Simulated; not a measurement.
Trial structure: WC, multiplicity 3.

```xyz
2

W     -0.0279    -0.0383    -1.2002
C      0.0279     0.0383     1.2002
```
Charge 0, spin multiplicity 3.

### Question
Where does a relaxation with r2SCANh/def2-TZVP with def2 ECPs, unrestricted as run take it?

### Answer
After 11 energy evaluations the energy has fallen by 211.4 kJ/mol and the intended bonds are there. The end point (C∞v): minimum.

Final geometry:
```xyz
2

W     -0.0199    -0.0273    -0.8542
C      0.0199     0.0273     0.8542
```

At this level the state lies 1.05 kJ/mol above the end found at multiplicity 5. At the end point <S²> = 2.09; the stretched start, from which the fall in energy is counted, is heavily spin-contaminated (<S²> = 4.55). Spin–orbit coupling is left out, which matters for heavy atoms. Bonds are judged by distance (1.2 times the sum of covalent radii, 1.32 for bridging hydrogen, 1.5 where pieces are held stiffly; atoms across a flat four-ring of two O, N, S or halogen bridges, and doubly bridged s-block atoms, are not joined).
